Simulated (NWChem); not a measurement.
System meant: C₂H₅FInN; SMILES of its parts CC#N.[F][InH2]

The following NWChem deck was run.

```
start job
memory heap 200 mb stack 900 mb global 1100 mb
geometry units angstroms noautoz
  In     0.067666    -0.909404     0.001715
  H      0.370973    -1.445543     1.603657
  H      0.368684    -1.447758    -1.599896
  F     -1.500935     0.360889     0.002026
  C     -0.308589     3.123265    -0.000714
  C      0.689746     2.081108    -0.000771
  N      1.408396     1.171508    -0.000672
  H     -1.266132     2.572887     0.000403
  H     -0.224468     3.746536    -0.901321
  H     -0.223281     3.747747     0.898905
end
basis spherical
  * library def2-svp
end
ecp
  In library def2-ecp
end
dft
  xc b3lyp
  iterations 4
  mulliken
end
task dft energy
```

End of the output:

```
    Atom       Charge   Shell Charges
 -----------   ------   -------------------------------------------------------
    1 In  21    20.62   1.38  0.54  0.65  0.42  3.03  2.85  1.00  0.49  9.37  0.89
    2 H    1     1.11   0.60  0.49  0.02
    3 H    1     1.11   0.60  0.49  0.02
    4 F    9     9.37   1.98  1.02  0.82  3.21  2.34  0.00
    5 C    6     6.05   1.96  0.57  0.30  1.92  1.24  0.07
    6 C    6     5.89   1.97  0.65  0.30  1.80  1.06  0.12
    7 N    7     7.06   1.97  0.84  0.54  2.13  1.53  0.05
    8 H    1     0.92   0.60  0.25  0.07
    9 H    1     0.93   0.62  0.25  0.07
   10 H    1     0.93   0.62  0.25  0.07

 center of mass
 --------------
 x =   0.01046481 y =  -0.24504665 z =   0.00000000

 moments of inertia (a.u.)
 ------------------
        1182.439211173327          -0.000000010076           0.000000000000
          -0.000000010076         309.213943509802           0.000000000000
           0.000000000000           0.000000000000        1443.053669269771

     Multipole analysis of the density
     ---------------------------------

     L   x y z        total         alpha         beta         nuclear
     -   - - -        -----         -----         ----         -------
     0   0 0 0     -0.000000    -27.000000    -27.000000     54.000000

     1   1 0 0      0.181362      2.146284      2.146284     -4.111206
     1   0 1 0      1.220078    -25.115521    -25.115521     51.451120
     1   0 0 1     -0.000000     -0.000000     -0.000000      0.000000

     2   2 0 0    -39.525009    -90.570084    -90.570084    141.615159
     2   1 1 0     -0.412839      0.688883      0.688883     -1.790604
     2   1 0 1      0.000000      0.000000      0.000000      0.000000
     2   0 2 0    -23.746146   -275.845831   -275.845831    527.945516
     2   0 1 1      0.000000      0.000000      0.000000      0.000000
     2   0 0 2    -36.421186    -30.266130    -30.266130     24.111074

 ------------------------------------------------------------------------
 dft energy failed                                                                                  0
 ------------------------------------------------------------------------
 ------------------------------------------------------------------------
  current input line :
    26: task dft energy
 ------------------------------------------------------------------------
 ------------------------------------------------------------------------
 This type of error is most commonly associated with calculations not reaching convergence criteria
 ------------------------------------------------------------------------
 For more information see the NWChem manual at https://nwchemgit.github.io

0:dft energy failed:Received an Error in Communication
```

Problem. Find the fault in this run and fix the input.

Solution. Convergence was not reached. Cause: the SCF was allowed too few iterations. This input runs:
```
start job
memory heap 200 mb stack 900 mb global 1100 mb
geometry units angstroms noautoz
  In     0.067666    -0.909404     0.001715
  H      0.370973    -1.445543     1.603657
  H      0.368684    -1.447758    -1.599896
  F     -1.500935     0.360889     0.002026
  C     -0.308589     3.123265    -0.000714
  C      0.689746     2.081108    -0.000771
  N      1.408396     1.171508    -0.000672
  H     -1.266132     2.572887     0.000403
  H     -0.224468     3.746536    -0.901321
  H     -0.223281     3.747747     0.898905
end
basis spherical
  In library def2-svp
  H library def2-svp
  F library def2-svp
  C library def2-svp
  N library def2-svp
end
ecp
  In library def2-ecp
end
dft
  xc b3lyp
  iterations 150
  mulliken
end
task dft energy
```
It converges to -423.83946 Ha (B3LYP/def2-SVP with def2 effective core potentials on In).
